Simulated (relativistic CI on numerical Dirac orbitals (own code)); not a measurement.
# Radial parameters of Fm⁹³⁺

Calculated at this level of theory: Dirac-Coulomb-Breit CI, separate exchange-only KLI orbitals for each configuration, model QED, unscaled Slater integrals (own radial code, finite nucleus).

Slater integrals F^k, G^k are unscaled and averaged over j, outside the closed core 1s2; ζ comes from projecting the Hamiltonian with its Breit term on Σ l·s of the shell.

- 2s2 2p3: F^2(2p,2p) = 1.9915e+06, ζ(2p) = 3.2789e+07 cm⁻¹; <r>(2p) = 0.04555, <r^2>(2p) = 0.002581 (bohr units).
- 2s 2p4: F^2(2p,2p) = 1.9906e+06, G^1(2s,2p) = 2.2503e+06, ζ(2p) = 3.2771e+07 cm⁻¹; <r>(2s) = 0.04832, <r^2>(2s) = 0.002834, <r>(2p) = 0.04557, <r^2>(2p) = 0.002584 (bohr units).
- 2p5: ζ(2p) = 3.2754e+07 cm⁻¹; <r>(2p) = 0.04561, <r^2>(2p) = 0.002588 (bohr units).

Averages of the first 10 configurations, taken without configuration mixing, which lowers the lowest level and can move excited configurations by several eV; other configurations of the list can lie among them:

```csv
Configuration,Parity,States,Average energy above the lowest level (eV)
2s2 2p3,odd,20,6071.8
2s 2p4,even,30,10742.1
2p5,odd,6,15507.6
2s2 2p2 3s,even,30,23854.9
2s2 2p2 3p,odd,90,25226.3
2s2 2p2 3d,even,150,26197.9
2p4 3s,even,30,33211.4
2p4 3p,odd,90,34560.3
2p4 3d,even,150,35533.9
2s 2p3 3s,odd,80,28485.4
```

Timing: the calculation behind this took 1.1 s (wall time) on one thread (processor not recorded).
